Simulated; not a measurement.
Reactions of CH₄BClFSb, SMILES `C[B](F)[SbH][Cl]`.

Computed with an electronic-structure code on PBE0-D4/def2-TZVP structures; ΔE is electronic, products minus reactants. CBS: MP2 limit from def2 TZ/QZ plus the TZ coupled-cluster correction, frozen cores. This one scheme is used for every species, atoms too. DFT in def2-TZVPP. Open shells (•) are unrestricted, without spin–orbit coupling. Spin–orbit coupling would lower the free atoms: a little for B, C, Cl, F. def2 core potentials past Kr. Bonds to I, Sb, Se, Sn are less sure, by a few kJ/mol each and by 10 to 20 or more in all where they break to atoms, as the def2 sets lack core-valence functions. Scalar relativity is left out up to krypton. One conformer a species, not always the lowest. Close contacts that the SMILES don't draw, and that count in the energies: Al···F 2.01 Å in `CB(F)[NH][AlH2]`.

```tsv
reaction	PBE0-D4 (kcal/mol)	CCSD(T)/CBS(def2) (kcal/mol)
`C[B](F)[SbH][Cl]` → B• + C• + Cl• + F• + 4 H• + Sb•	748.1	744.6
`C[B](F)[SbH][Cl]` + `NC(F)[SiH3]` → `[SiH3][SbH][Cl]` + `CB(F)C(N)F`	-11.0	-9.8
`C[B](F)[SbH][Cl]` + `[SnH4]` → `[Cl][SbH2]` + `C[B](F)[SnH3]`	4.9	4.4
`C[B](F)[SbH][Cl]` + SiH₄ → `[SiH3][SbH][Cl]` + `CBF`	-7.1	-6.5
`C[B](F)[SbH][Cl]` + NH₃ → `CB(N)F` + `[Cl][SbH2]`	-28.7	-27.8
`C[B](F)[SbH][Cl]` + `[SiH3]I` → `CB(F)I` + `[SiH3][SbH][Cl]`	-4.0	-3.0
`C[B](F)[SbH][Cl]` + H₂Se → `CB(F)[SeH]` + `[Cl][SbH2]`	-15.3	-14.9
`C[B](F)[SbH][Cl]` + `[NH2][AlH2]` → `CB(F)[NH][AlH2]` + `[Cl][SbH2]`	-26.7	-27.1
`C[B](F)[SbH][Cl]` + `[OH][AlH2]` → `[OH][AlH][SbH][Cl]` + `CBF`	-14.6	-14.0
`C[B](F)[SbH][Cl]` + H₂ → `CBF` + `[Cl][SbH2]`	-2.8	-2.6
```

Largest T1 diagnostic: 0.014, for B•.

Wall times of runs on species here (2 to 12 atoms): PBE0-D4/def2-TZVPP single point (20 runs), 0.05 to 4.7 s each; PBE0-D4/def2-TZVP vibrational analysis (18 runs), 0.15 s to 2.8 min each. They ran on 2 to 4 threads of various AMD EPYC, Arm Neoverse and Intel Xeon processors (where recorded). Some hosts were shared, and the program was a development build.
